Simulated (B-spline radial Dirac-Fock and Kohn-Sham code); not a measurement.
**Neutral polonium: differential elastic cross section for electrons at 2 keV**

Level of theory: relativistic (Dirac) partial waves in the static field of the Dirac-Fock atom with Furness-McCarthy exchange, without polarisation or absorption potentials; an atomic code on a B-spline grid.

The run's input, task.json:

```json
{"items": [{
  "Z": 84,
  "q": 0,
  "cfg": [[1, 0, 2], [2, 0, 2], [2, 1, 6], [3, 0, 2], [3, 1, 6], [3, 2, 10], [4, 0, 2], [4, 1, 6], [4, 2, 10], [4, 3, 14], [5, 0, 2], [5, 1, 6], [5, 2, 10], [6, 0, 2], [6, 1, 4]],
  "A": 209,
  "rrms": 5.5628,
  "do": "elastic",
  "energies": [[2000, 0]],
  "theta": [0, 1, 2, 3, 5, 7, 10, 15, 20, 25, 30, 40, 50, 60, 70, 80, 90, 100, 110, 120, 130, 140, 150, 160, 170, 180]
}]}
```

Run with: `python xray2_run.py task.json out`

```csv
θ (°),dσ/dΩ (Å²/sr),Sherman function
0,66.4,0.000
1,62.5,0.000
2,52.6,0.000
3,40.4,0.000
5,20.1,0.000
7,9.53,0.000
10,3.58,0.002
15,1.08,0.005
20,0.474,0.004
25,0.264,-0.006
30,0.162,-0.022
40,0.0743,-0.033
50,0.0452,0.035
60,0.0304,0.115
70,0.0187,0.100
80,0.0107,-0.114
90,0.0107,-0.268
100,0.0180,-0.098
110,0.0234,0.040
120,0.0174,0.160
130,0.00401,0.476
140,0.00349,-0.433
150,0.0365,-0.146
160,0.102,-0.067
170,0.168,-0.028
180,0.197,0.000
```

Q: What integrated cross sections go with this distribution?

A: The total elastic cross section is 2.32 Å², the first transport cross section 0.379 Å² and the second, weighted with (3/2) sin²θ, 0.355 Å². The mean deflection is ⟨1 − cos θ⟩ = 0.164, and 7.2 % of the collisions scatter beyond 90°.

On this grid of angles the cross section has minima near 80°, 140°.

Values without a named source are computed, but for edge energies of neutral atoms, which are taken from tables.
